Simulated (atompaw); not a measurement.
**Zn PAW (atompaw): all-electron and pseudo phase curves**

| Property | Result |
| --- | --- |
| Element | Zn |
| Generator | atompaw 4.2.0.5 |
| Type | PAW |
| Functional | PBEsol |
| Relativity | scalar-relativistic |
| Frozen core | [Ne] |
| Valence charge | 20 |
| Reference configuration | 3s2 3p6 3d10 4s2 4p0 |
| Partial waves | 3s (bound): rc 1.20 bohr; 4s (bound): rc 1.15 bohr; 3p (bound): rc 0.90 bohr; 4p (bound, empty): rc 1.55 bohr; 3d (bound): rc 1.55 bohr; 3d channel at 4.2 Ry: rc 1.00 bohr |
| Local potential | vpsmatchnc scheme with l = 3 at 0 Ry, radius 1.55 bohr |
| Core correction | smooth core density matched at 1.50 bohr |
| Augmentation charge | sinc compensation charge, radius 1.35 bohr; PAW radius 1.55 bohr; waves and projectors: custom polynom2 7 10 vanderbiltortho |

The phase is arctan(r·u′/u) with u = r·R(r), unwrapped; energies in Ry, scanned from -11 to 5 Ry. A pole is an energy at which the radial function vanishes at the test radius. The pseudo phase is shifted by a multiple of π to meet the all-electron one at the reference energy, and phase errors are pseudo minus all-electron; the curves can meet again beyond the range given. Levels narrower than the energy grid can be missing from the lists of poles.

```tsv
channel	radius (bohr)	reference energy (Ry)	poles, all-electron	poles, pseudo	unbroken range about the reference energy with phases within 0.05 rad	phase error 1 Ry above the reference energy (rad)
s	1.56	-0.44	-9.30	-9.30	the whole range	+0.000
p	1.56	-0.08	-5.83	-5.83, 1.80	below 1.0	-0.030
d	1.56	-0.75	-0.05	-0.04	the whole range	+0.003
```

A Bessel basis up to 400 Ry misses an occupied level by 0.45 Ry, so cutoffs and ghosts were not judged.

Phases in the d channel:

| E (Ry) | all-electron | pseudo |
| --- | --- | --- |
| -11.00 | 1.381 | 1.386 |
| -10.76 | 1.378 | 1.384 |
| -10.52 | 1.376 | 1.381 |
| -10.28 | 1.374 | 1.379 |
| -10.04 | 1.372 | 1.377 |
| -9.80 | 1.369 | 1.375 |
| -9.56 | 1.367 | 1.372 |
| -9.32 | 1.364 | 1.370 |
| -9.08 | 1.362 | 1.367 |
| -8.84 | 1.359 | 1.364 |
| -8.60 | 1.356 | 1.361 |
| -8.36 | 1.353 | 1.358 |
| -8.12 | 1.350 | 1.355 |
| -7.88 | 1.346 | 1.352 |
| -7.64 | 1.343 | 1.349 |
| -7.40 | 1.339 | 1.345 |
| -7.16 | 1.335 | 1.341 |
| -6.92 | 1.331 | 1.337 |
| -6.68 | 1.327 | 1.333 |
| -6.44 | 1.322 | 1.328 |
| -6.20 | 1.317 | 1.323 |
| -5.96 | 1.312 | 1.318 |
| -5.72 | 1.306 | 1.312 |
| -5.48 | 1.300 | 1.306 |
| -5.24 | 1.294 | 1.300 |
| -5.00 | 1.287 | 1.293 |
| -4.76 | 1.279 | 1.285 |
| -4.52 | 1.270 | 1.276 |
| -4.28 | 1.261 | 1.267 |
| -4.04 | 1.250 | 1.256 |
| -3.80 | 1.238 | 1.244 |
| -3.56 | 1.224 | 1.231 |
| -3.32 | 1.208 | 1.215 |
| -3.08 | 1.189 | 1.196 |
| -2.84 | 1.166 | 1.173 |
| -2.60 | 1.137 | 1.144 |
| -2.36 | 1.099 | 1.107 |
| -2.12 | 1.048 | 1.056 |
| -1.88 | 0.973 | 0.981 |
| -1.64 | 0.853 | 0.862 |
| -1.40 | 0.633 | 0.642 |
| -1.16 | 0.176 | 0.183 |
| -0.92 | -0.569 | -0.568 |
| -0.68 | -1.110 | -1.110 |
| -0.44 | -1.372 | -1.371 |
| -0.20 | -1.512 | -1.510 |
| 0.04 | -1.598 | -1.596 |
| 0.28 | -1.659 | -1.656 |
| 0.52 | -1.704 | -1.702 |
| 0.76 | -1.742 | -1.739 |
| 1.00 | -1.774 | -1.771 |
| 1.24 | -1.803 | -1.800 |
| 1.48 | -1.831 | -1.828 |
| 1.72 | -1.858 | -1.855 |
| 1.96 | -1.885 | -1.883 |
| 2.20 | -1.913 | -1.911 |
| 2.44 | -1.943 | -1.941 |
| 2.68 | -1.975 | -1.973 |
| 2.92 | -2.010 | -2.008 |
| 3.16 | -2.049 | -2.048 |
| 3.40 | -2.094 | -2.093 |
| 3.64 | -2.145 | -2.145 |
| 3.88 | -2.205 | -2.205 |
| 4.12 | -2.277 | -2.277 |
| 4.36 | -2.364 | -2.364 |
| 4.60 | -2.470 | -2.470 |
| 4.84 | -2.599 | -2.597 |

Timing: the atompaw run behind this took 5.6 s (wall time) on one thread (processor not recorded).
